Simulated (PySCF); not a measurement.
Ga(F)(OH)2(OH2) (FGaH4O3), SMILES O.[OH][Ga]([OH])[F] (of its parts, which are bonded in the computed structure), neutral, multiplicity 1.

Coordinates come from a B3LYP-D3(BJ)/def2-SVP optimisation. The values are those of a single conformer.

These are B3LYP-D3(BJ)/def2-SVP run with PySCF values and carry that method's errors.

Frequencies are harmonic and unscaled.

### Question
Estimate the vibrational spectrum. (The exact figures need the calculation; the answer reports its results.)

### Answer

```json
[
 {"mode": "1", "ν (cm⁻¹)": "84", "IR (km/mol)": "2.1", "Raman (Å⁴/amu)": "0.2", "depolarisation": "0.71", "moving atoms (share of kinetic energy)": "O 51 %, F 20 %, H 20 %, Ga 9 %"},
 {"mode": "2", "ν (cm⁻¹)": "128", "IR (km/mol)": "14.4", "Raman (Å⁴/amu)": "0.5", "depolarisation": "0.74", "moving atoms (share of kinetic energy)": "O 75 %, H 11 %, F 9 %"},
 {"mode": "3", "ν (cm⁻¹)": "164", "IR (km/mol)": "33.5", "Raman (Å⁴/amu)": "1.5", "depolarisation": "0.74", "moving atoms (share of kinetic energy)": "O 51 %, H 25 %, F 13 %, Ga 11 %"},
 {"mode": "4", "ν (cm⁻¹)": "182", "IR (km/mol)": "32.2", "Raman (Å⁴/amu)": "0.9", "depolarisation": "0.72", "moving atoms (share of kinetic energy)": "O 37 %, F 36 %, Ga 18 %, H 10 %"},
 {"mode": "5", "ν (cm⁻¹)": "218", "IR (km/mol)": "71.7", "Raman (Å⁴/amu)": "0.4", "depolarisation": "0.75", "moving atoms (share of kinetic energy)": "O 42 %, Ga 21 %, H 21 %, F 16 %"},
 {"mode": "6", "ν (cm⁻¹)": "224", "IR (km/mol)": "16.7", "Raman (Å⁴/amu)": "0.7", "depolarisation": "0.71", "moving atoms (share of kinetic energy)": "H 72 %, O 11 %, Ga 10 %"},
 {"mode": "7", "ν (cm⁻¹)": "265", "IR (km/mol)": "119.7", "Raman (Å⁴/amu)": "0.5", "depolarisation": "0.74", "moving atoms (share of kinetic energy)": "H 81 %, O 15 %"},
 {"mode": "8", "ν (cm⁻¹)": "334", "IR (km/mol)": "59.2", "Raman (Å⁴/amu)": "0.9", "depolarisation": "0.31", "moving atoms (share of kinetic energy)": "O 59 %, H 27 %, Ga 14 %"},
 {"mode": "9", "ν (cm⁻¹)": "348", "IR (km/mol)": "72.0", "Raman (Å⁴/amu)": "1.3", "depolarisation": "0.72", "moving atoms (share of kinetic energy)": "H 78 %, O 17 %"},
 {"mode": "10", "ν (cm⁻¹)": "612", "IR (km/mol)": "255.6", "Raman (Å⁴/amu)": "1.0", "depolarisation": "0.70", "moving atoms (share of kinetic energy)": "H 74 %, O 19 %"},
 {"mode": "11", "ν (cm⁻¹)": "634", "IR (km/mol)": "34.8", "Raman (Å⁴/amu)": "11.4", "depolarisation": "0.04", "moving atoms (share of kinetic energy)": "O 47 %, F 46 %"},
 {"mode": "12", "ν (cm⁻¹)": "679", "IR (km/mol)": "89.1", "Raman (Å⁴/amu)": "4.4", "depolarisation": "0.41", "moving atoms (share of kinetic energy)": "H 51 %, O 41 %"},
 {"mode": "13", "ν (cm⁻¹)": "710", "IR (km/mol)": "83.2", "Raman (Å⁴/amu)": "2.5", "depolarisation": "0.58", "moving atoms (share of kinetic energy)": "H 32 %, F 25 %, O 22 %, Ga 20 %"},
 {"mode": "14", "ν (cm⁻¹)": "729", "IR (km/mol)": "134.4", "Raman (Å⁴/amu)": "1.8", "depolarisation": "0.48", "moving atoms (share of kinetic energy)": "O 66 %, Ga 25 %, H 8 %"},
 {"mode": "15", "ν (cm⁻¹)": "810", "IR (km/mol)": "73.0", "Raman (Å⁴/amu)": "1.0", "depolarisation": "0.74", "moving atoms (share of kinetic energy)": "H 91 %"},
 {"mode": "16", "ν (cm⁻¹)": "835", "IR (km/mol)": "108.8", "Raman (Å⁴/amu)": "2.3", "depolarisation": "0.71", "moving atoms (share of kinetic energy)": "H 89 %"},
 {"mode": "17", "ν (cm⁻¹)": "1600", "IR (km/mol)": "78.3", "Raman (Å⁴/amu)": "4.1", "depolarisation": "0.74", "moving atoms (share of kinetic energy)": "H 93 %"},
 {"mode": "18", "ν (cm⁻¹)": "3692", "IR (km/mol)": "71.5", "Raman (Å⁴/amu)": "53.9", "depolarisation": "0.06", "moving atoms (share of kinetic energy)": "H 96 %"},
 {"mode": "19", "ν (cm⁻¹)": "3796", "IR (km/mol)": "160.9", "Raman (Å⁴/amu)": "24.2", "depolarisation": "0.57", "moving atoms (share of kinetic energy)": "H 93 %"},
 {"mode": "20", "ν (cm⁻¹)": "3850", "IR (km/mol)": "56.3", "Raman (Å⁴/amu)": "108.5", "depolarisation": "0.27", "moving atoms (share of kinetic energy)": "H 94 %"},
 {"mode": "21", "ν (cm⁻¹)": "3868", "IR (km/mol)": "55.9", "Raman (Å⁴/amu)": "104.1", "depolarisation": "0.24", "moving atoms (share of kinetic energy)": "H 94 %"}
]
```
